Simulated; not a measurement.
Values are calculated unless marked as measured or tabulated.
Yb I, configuration [Xe] 4f12.5 5d1.5 6s2 (fractional occupations, a model configuration). Code: a radial shooting solver on a logarithmic mesh with Libxc functionals. Model: Dirac Kohn-Sham, PBE, spin-unpolarised, spherical densities, point nucleus; open shells are shared between the two j in proportion to 2j + 1.

X-ray form factor f0, the Fourier transform of the density (f0(0) = 70):

| sin(theta)/lambda (1/angstrom) | f0 (electrons) |
|---|---|
| 0.05 | 68.712 |
| 0.1 | 65.716 |
| 0.15 | 62.254 |
| 0.2 | 58.782 |
| 0.25 | 55.351 |
| 0.3 | 51.990 |
| 0.4 | 45.744 |
| 0.5 | 40.383 |
| 0.6 | 35.869 |
| 0.8 | 28.739 |
| 1 | 23.547 |
| 1.25 | 19.233 |
| 1.5 | 16.554 |
| 2 | 13.064 |

Run time: the run behind this took 0.28 s of wall time on one thread (processor not recorded).
